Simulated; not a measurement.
Values are calculated unless marked as measured or tabulated.
Question: Neutral neptunium: order these configurations by energy. Level of theory: scalar-relativistic Kohn-Sham, PBE, spin-polarised, spherical densities, finite nucleus; Fermi nuclear charge, rms radius of each element as measured or else 0.836 A^(1/3) + 0.57 fm (a radial shooting solver on a logarithmic mesh with Libxc functionals). Open shells are filled with parallel spins first. [Rn] 5f4 6d1 7s1 7p1; [Rn] 5f4 6d1 7s2; [Rn] 5f4 6d2 7s1; [Rn] 5f4 7s2 7p1; [Rn] 5f5 6d1 7s1; [Rn] 5f5 7s1 7p1; [Rn] 5f5 7s2.

Answer: From the lowest, in eV above it: [Rn] 5f5 7s2 0.000; [Rn] 5f5 6d1 7s1 1.423; [Rn] 5f4 6d1 7s2 1.485; [Rn] 5f5 7s1 7p1 2.169; [Rn] 5f4 6d2 7s1 2.320; [Rn] 5f4 7s2 7p1 3.241; [Rn] 5f4 6d1 7s1 7p1 3.764.

Timing: 7 timed runs behind this took 0.44 to 5.3 s of wall time each (median 0.45 s), on one thread (processor not recorded).
